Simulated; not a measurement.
Values are calculated unless marked as measured or tabulated.
All-electron atom: Lu I in [Xe] 4f14 5d1 6s2. Code: a radial shooting solver on a logarithmic mesh with Libxc functionals. Model: Dirac Kohn-Sham, PBE, spin-unpolarised, spherical densities, finite nucleus; open shells are shared between the two j in proportion to 2j + 1; Fermi nuclear charge, rms radius 5.37 fm.

X-ray form factor f0, the Fourier transform of the density (f0(0) = 71):

| sin(theta)/lambda (1/angstrom) | f0 (electrons) |
|---|---|
| 0.05 | 69.734 |
| 0.1 | 66.814 |
| 0.15 | 63.435 |
| 0.2 | 60.005 |
| 0.25 | 56.566 |
| 0.3 | 53.166 |
| 0.4 | 46.800 |
| 0.5 | 41.308 |
| 0.6 | 36.671 |
| 0.8 | 29.342 |
| 1 | 23.998 |
| 1.25 | 19.540 |
| 1.5 | 16.776 |
| 2 | 13.270 |

The calculation behind this took 0.21 s (wall time) on one thread (processor not recorded).
